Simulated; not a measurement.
Gas-phase reaction in SMILES: CC/C=C\CC -> [CH3] (CH3) + [CH2]/C=C\CC (the C-C bond at the site shown breaks; other sites are not compared here)
Geometries: B3LYP-D3(BJ)/def2-TZVP minima from the program, one conformer each, not searched for the lowest. Markedly spin-contaminated UHF reference, which strains HF, MP2 and, less, CCSD(T): [CH2]/C=C\CC.

Quantity: bond dissociation energy (electronic energy difference), in eV. Correlated levels leave the core frozen unless marked. Open shells are spin-unrestricted. Spin-orbit coupling is left out. Non-relativistic. CBS marks a two-point X^-3 extrapolation of the correlation energy; Hartree-Fock from the larger set.

| level | program | bond dissociation energy (eV) | minus last row |
|---|---|---|---|
| HF/6-31G | unnamed code | 1.91 | -1.60 |
| HF/cc-pVDZ | unnamed code | 2.08 | -1.43 |
| SVWN5/def2-TZVPD | unnamed code | 4.07 | 0.56 |
| revPBE/def2-TZVPD | unnamed code | 3.06 | -0.45 |
| BHLYP-D4/def2-TZVPD | unnamed code + dftd4 | 3.13 | -0.38 |
| r2SCANh/def2-TZVPD | unnamed code | 3.02 | -0.49 |
| RPA@PBE/cc-pVTZ | unnamed code | 3.40 | -0.11 |
| MP2/STO-3G | unnamed code | 4.55 | 1.04 |
| MP2/cc-pVQZ | unnamed code | 3.94 | 0.43 |
| CCSD(T)/CBS(cc-pVTZ,cc-pVQZ) | unnamed code | 3.51 | 0.00 |
